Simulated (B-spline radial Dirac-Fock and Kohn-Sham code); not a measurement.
Relativistic shifts of the levels of Bh⁵⁺

System: Bh⁵⁺, 1s2 2s2 2p6 3s2 3p6 3d10 4s2 4p6 4d10 4f14 5s2 5p6 5d10 5f14 6s2 6p6 6d2 (predicted ground configuration).

Both columns are ΔSCF binding energies of the configuration average from a radial B-spline solver: non-relativistic Hartree-Fock with a point nucleus, and Dirac-Fock with a finite nucleus and the Coulomb interaction alone, averaged over the two j levels with weights 2j+1.

```csv
shell,Hartree-Fock (eV),Dirac-Fock (eV),shift (eV),shift (%)
1s,138235.3,170175.1,+31939.74,+23.11
2s,24932.6,34038.3,+9105.63,+36.52
2p,24216.3,27408.9,+3192.61,+13.18
3s,6715.2,9116.3,+2401.03,+35.75
3p,6354.3,7287.4,+933.11,+14.68
3d,5686.6,5657.4,-29.24,-0.51
4s,1916.6,2614.3,+697.68,+36.40
4p,1739.9,2005.1,+265.20,+15.24
4d,1410.3,1400.2,-10.12,-0.72
4f,947.1,875.6,-71.46,-7.55
5s,507.1,699.9,+192.77,+38.01
5p,430.4,496.8,+66.45,+15.44
5d,291.7,283.8,-7.90,-2.71
5f,116.8,99.96,-16.87,-14.44
6s,125.7,166.6,+40.90,+32.54
6p,98.80,109.9,+11.15,+11.28
6d,61.98,59.38,-2.60,-4.19
```

Relativity binds 1s, 2s, 2p, 3s, 3p, 4s, 4p, 5s, 5p, 6s, 6p more strongly, among those listed most of all 5s in relative terms, and 3d, 4d, 4f, 5d, 5f, 6d more weakly, because the contracted s and p shells screen the nucleus better.

Values without a named source are computed, but for edge energies of neutral atoms, which are taken from tables.
